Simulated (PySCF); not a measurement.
HCl3HfO, charge -1, doublet, geometry from GFN2-xTB (such geometries of metal compounds can be far from the true shape) (the multiplicity is a formal guess) (core potentials on Hf) (in this run its highest filled SCF level lies above zero, so its values depend strongly on the basis, on diffuse functions most of all). Base run: PySCF with DF-SVWN5/def2-SV(P).

PySCF was given this input:
```python
from pyscf import gto, scf, dft

mol = gto.Mole()
mol.atom = '''
    Hf   -0.137284    0.098940    0.029640
    Cl    1.936572    0.720506   -0.744150
    Cl    0.442319   -0.229020    2.229455
    Cl   -0.797900   -1.351164   -1.667728
    O    -1.819359    0.899210    0.155111
    H    -2.437542    0.297175   -0.273769
'''
mol.basis = 'def2-sv(p)'
mol.ecp = {'Hf': 'def2-sv(p)'}
mol.charge = -1
mol.spin = 1
mol.verbose = 4
mol.build()

mf = dft.UKS(mol)
mf.xc = 'lda,vwn'
mf = mf.density_fit(auxbasis='def2-universal-jkfit')
mf.kernel()
```

Variants of this job, named by their change:

```tsv
change	ΔE vs base (kcal/mol)	outcome
base	0.000	converged
charge = -1; multiplicity = 6	-	not converged
charge = 1; multiplicity = 2	-	not converged
charge = -2; multiplicity = 1	99.4	converged
charge = 0; multiplicity = 1	22.55	converged
charge = 0; multiplicity = 3	-	not converged
charge = 0; multiplicity = 3; reference = restricted open-shell	-	not converged
reference = restricted open-shell	0.107	converged
charge = -1; multiplicity = 6; reference = restricted open-shell	-	not converged
charge = -1; multiplicity = 4	-	not converged
```

Open shells are given as the SCF converged; they aren't shown to be the lowest states, and a large step between rows can be another state.

All states are at the same geometry, so the differences are vertical. Another spin state of an ion may lie lower. Anions depend strongly on diffuse functions, and one that lies above the neutral species isn't bound at this level. A row whose <S^2> is well above S(S+1) is a mixture of spin states.
